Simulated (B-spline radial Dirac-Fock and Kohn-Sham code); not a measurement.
**X-ray lines that fill the M4 vacancy in Rf²⁺**

System: the Rf²⁺ ion, [Rn] 5f14 7s2 (predicted ground configuration).

Model: one-electron (LDA, Dirac) transition rates at Dirac-Fock energies. Program: an atomic code on a B-spline grid.

```tsv
line	multipole	energy (eV)	rate (s⁻¹)	share (%)
M4-N2	E1	3275.9	2.48e+13	3.94
M4-N3	E1	3749.1	1.79e+12	0.284
M4-N6	E1	4613.2	5.27e+14	83.6
M4-O2	E1	4875.1	6.25e+12	0.991
M4-O3	E1	4999.4	4.56e+11	0.0724
M4-P2	E1	5278.9	1.12e+12	0.178
M4-O6	E1	5310.4	6.86e+13	10.9
```

The listed lines hold 99.9 % of the radiative rate. The radiative width is 0.415 eV in the length form and 0.418 eV in the velocity form; the two differ because the transition energies are not eigenvalue differences of the potential that gave the orbitals.

Values without a named source are computed, but for edge energies of neutral atoms, which are taken from tables.
